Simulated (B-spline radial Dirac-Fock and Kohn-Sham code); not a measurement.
Binding energies of Pu⁷⁷⁺ at several levels of theory

System: plutonium as Pu⁷⁷⁺, [Ne] 3s2 3p5.

The density-functional columns are spherical, spin-unpolarised Dirac-Kohn-Sham results without Breit or QED terms: −ε is minus the orbital energy of the initial state and ΔSCF the difference of two total energies. The reference in the last column comes from Dirac-Fock ΔSCF + Breit + QED. All numbers are from a B-spline atomic structure program, in eV; a selection of levels is shown. The Kohn-Sham columns are given as differences from the reference. For the 1s level of heavy atoms much of the gap between ΔSCF and the reference is the Breit and QED part, -794.0 eV here; for other levels the error of the functional can be larger.

| level | LDA −ε − DF | LDA ΔSCF − DF | Dirac-Fock |
| --- | --- | --- | --- |
| K | -68.5 | +795.9 | 128858.2 |
| L1 | -210.5 | +0.9 | 29923.9 |
| L2 | -129.6 | +134.4 | 29147.7 |
| M1 | -89.7 | -3.2 | 11844.8 |
| M2,3 | -61.1 | +25.1 | 10778.8 |

Values without a named source are computed, but for edge energies of neutral atoms, which are taken from tables.
